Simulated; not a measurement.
`O[SiH](F)[SiH2][SiH3]` → `O[SiH](F)[SiH3]` + `[SiH2]` at 500 K and 1 bar (silylene loss).

Program: an electronic-structure code. Geometries: PBE0-D4/def2-TZVP. ΔE: electronic, gas phase. CBS: MP2 limit from def2 TZ/QZ plus the TZ coupled-cluster correction, frozen cores. This one scheme is used for every species. Each species was taken in one conformer, which may not be the lowest.

| species | CCSD(T)/CBS energy (Eh) | H − E (kJ/mol) | S (J/(mol·K)) |
| --- | --- | --- | --- |
| `O[SiH](F)[SiH2][SiH3]` | -1046.52114 | 240.0 | 489.4 |
| `O[SiH](F)[SiH3]` | -756.23815 | 178.6 | 403.0 |
| `[SiH2]` | -290.19011 | 48.0 | 226.5 |

H − E and S are ideal-gas, rigid-rotor, harmonic terms from PBE0-D4/def2-TZVP, for one conformer and one mirror image of each species. 1 Eh = 2625.50 kJ/mol, R = 8.31446 J/(mol·K).

Problem. By hand: ΔE, ΔH, ΔS and ΔG.

Solution. ΔE = (-756.23815) + (-290.19011) − (-1046.52114) = 0.09288 Eh = 243.9 kJ/mol. Δ(H − E) = 178.6 + 48.0 − 240.0 = -13.4, so ΔH = 230.5 kJ/mol. ΔS = 403.0 + 226.5 − 489.4 = 140.1 J/(mol·K). ΔG = 230.5 − 500 × (140.1)/1000 = 160.4 kJ/mol.

Problem. By hand: the equilibrium constant, and the temperature at which ΔG would vanish if ΔH and ΔS stayed fixed.

Solution. log₁₀ K = −ΔG/(RT ln 10) = -16.8. ΔG = 0 at ΔH/ΔS = 1645 K.

The number of gas molecules changes by +1, which sets the sign of ΔS. A doubt of 5 kJ/mol in ΔE shifts log₁₀ K by 0.5 here. Other conformers and mirror images would add mixing entropy, several J/(mol·K) or more a flexible species. Modes under 60 cm⁻¹, often nearly free rotors, make the harmonic entropy too high. These are equilibria of isolated gas molecules and say nothing of rates. Largest T1 diagnostic: 0.014 (customary marks: 0.02 for closed shells, 0.045 for open ones).

Wall-clock times of runs on species here (3 to 12 atoms): PBE0-D4/def2-TZVP relaxation (3 runs), 1.3 s to 7.6 min each; PBE0-D4/def2-TZVP vibrational analysis (3 runs), 0.9 s to 5 min each. They ran on 2 to 4 threads of Intel Xeon Platinum 8375C (where recorded). Some hosts were shared, and the program was a development build.
